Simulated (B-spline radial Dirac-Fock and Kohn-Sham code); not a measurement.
Ds⁹³⁺: eigenvalues, ΔSCF and the reference

System: Ds⁹³⁺ in the configuration [Ne] 3s2 3p5 (predicted ground configuration).

The density-functional columns are spherical, spin-unpolarised Dirac-Kohn-Sham results without Breit or QED terms: −ε is minus the orbital energy of the initial state and ΔSCF the difference of two total energies. The reference in the last column comes from ΔSCF Dirac-Fock with Breit, self-energy and vacuum polarisation, finite nucleus, configuration average. All numbers are from a radial B-spline solver, in eV; a selection of levels is shown. For the 1s level of heavy atoms much of the gap between ΔSCF and the reference is the Breit and QED part, -1409.4 eV here; for other levels the error of the functional can be larger.

| level | LDA −ε | LDA ΔSCF | Dirac-Fock |
| --- | --- | --- | --- |
| K (1s) | 191696.3 | 192848.9 | 191399.7 |
| L1 (2s) | 45979.8 | 46259.9 | 46180.4 |
| L2 (2p1/2) | 45136.3 | 45499.1 | 45204.0 |
| M1 (3s) | 18019.9 | 18131.1 | 18113.5 |
| M2,3 (3p) | 15887.5 | 15994.3 | 15948.1 |

Values without a named source are computed, but for edge energies of neutral atoms, which are taken from tables.
